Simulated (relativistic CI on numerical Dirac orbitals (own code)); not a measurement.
Cn³⁴⁺: q coefficients and field-shift factors

Computed by Dirac-Coulomb-Breit CI, separate exchange-only KLI orbitals for each configuration, derivatives by finite differences, unscaled Slater integrals, QED left out (own radial code, finite nucleus).

Configurations in the expansion (outside the closed core [Kr] 4d10 4f14 5s2): 5p6 5d10, 5p6 5d9 5f, 5p6 5d9 6s, 5p5 5d10 5f, 5p6 5d9 6p. Double excitations out of closed p, d and f shells are left out; levels of such configurations are missing from the list, as are those of other unlisted configurations, and high levels can miss mixing partners.

With x = (α/α₀)² − 1 an excitation energy changes as ω = ω₀ + qx; K = 2q/ω₀ is the relative enhancement. Terms are leading LS components, so labels can repeat. The field-shift factor is F = δν/δ⟨r²⟩ for the transition from the lowest level.

Lowest level 5p6 5d10 1S_0.

```csv
Level,ω₀ (cm⁻¹),q (cm⁻¹),F (GHz/fm²)
5p6 5d9 5f 3P°_0,1584229,-10250,291
5p6 5d9 5f 3P°_1,1606394,-5256,296
5p6 5d9 5f 3H°_5,1633978,-11270,296
5p6 5d9 5f 3D°_2,1636831,-8969,299
5p6 5d9 5f 3F°_3,1655546,-10090,300
5p6 5d9 5f 3G°_4,1659555,-11050,299
5p6 5d9 5f 3H°_6,1694263,52010,338
5p6 5d9 5f 1D°_2,1700794,52100,338
5p6 5d9 5f 3F°_4,1726534,51900,341
5p6 5d9 5f 3G°_5,1738826,51360,342
5p6 5d9 5f 3D°_3,1746129,50830,343
5p6 5d9 5f 3D°_1,1800117,122000,368
5p6 5d9 6s 3D_3,1899474,-1.766e+06,12800
```

At this charge energies of transitions that change n are usually good to better than 1 %, and those within a shell (Δn = 0) to a few per cent.

Q: Which transition from the lowest level has the largest |K|?

A: 5p6 5d9 6s 3D_3 at 1899474 cm⁻¹, K = -1.86.
